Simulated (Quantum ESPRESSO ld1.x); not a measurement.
Q: The mean radii <r> (bohr) of the occupied orbitals of an atom or ion are listed with their occupations. Calculated with ld1.x of Quantum ESPRESSO 7.5: Dirac Kohn-Sham, PBEsol, spin-unpolarised, spherical densities, point nucleus.

orbital     occ.      <r>
1s1/2          2  0.01197
2s1/2          2  0.04936
2p1/2          2  0.03948
2p3/2          4  0.05087
3s1/2          2   0.1288
3p1/2          2   0.1204
3p3/2          4   0.1404
3d3/2          4   0.1204
3d5/2          6   0.1261
4s1/2          2   0.2704
4p1/2          2   0.2665
4p3/2          4   0.3002
4d3/2          4   0.2900
4d5/2          6   0.2990
4f5/2    3.42857   0.2738
4f7/2    4.57143   0.2778

Name the element and its charge. Open shells, if any, are shared by 2j + 1.

A: Z = 100, fermium, charge +46: Fm46+ in [Kr] 4d10 4f8. The 1s radius gives Z: for a bare nucleus <r> = (2 gamma + 1)/(2Z) with gamma = sqrt(1 - (Z/c)^2), 0.01184 bohr for Z = 100, and screening makes it slightly larger (0.01197 here). The occupations add up to 54, and the charge is Z minus that.

Timing: the calculation behind this took 0.73 s (wall time) on one thread (processor not recorded).
